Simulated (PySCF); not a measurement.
CH4As2GaN

The system: CH4As2GaN, a small molecule; neutral, singlet. The structure, one conformer, was relaxed in the gas phase by PBE0-D3(BJ)/def2-SVP. No frequency run checks that it is a minimum.

SMILES: N#[C][Ga]([AsH2])[AsH2]

```tsv
atom	x (Å)	y (Å)	z (Å)
As1	1.373	-1.500	1.251
Ga2	0.195	0.295	0.170
As3	0.360	1.151	-2.071
C4	-0.880	1.392	1.385
N5	-1.528	2.020	2.117
H6	0.087	-1.973	1.918
H7	1.207	-2.425	0.052
H8	0.387	-0.247	-2.674
H9	-1.157	1.264	-2.158
```

Shieldings: GIAO PBE0/pcSseg-1. Shifts are against computed references at the same level: C TMS (σ 184.4 ppm), H TMS (σ 31.27 ppm). Core levels by delta-SCF with SCAN, pcX-2 on the ionised atom and pcseg-1 elsewhere, spin-free X2C; from the vacuum level, for chosen atoms.

Task: Give the shieldings and core levels atom by atom.

Result: 
```tsv
atoms	bonded to	σ (ppm)	δ (ppm)	core level (eV)
As1 As3	1 Ga + 2 H	1853.3	-	-
Ga2	2 As + 1 C	1051.4	-	-
C4	1 Ga + 1 N	52.5	131.9	1s 291.09
N5	1 C	-120.1	-	1s 404.62
H6	1 As	28.69	2.58	-
H7 H8	1 As	28.96	2.31	-
H9	1 As	28.72	2.55	-
```

Values are those of this one static structure; atoms that internal rotation interchanges would show their mean in an NMR spectrum.

The core-hole states of C4, N5 are spin-contaminated (⟨S²⟩ 0.82, 0.82 against 0.75 for a pure doublet), so those values and differences from them are less sure.

Shieldings and excitations lack spin-orbit coupling, which matters at and next to atoms heavier than Zn.
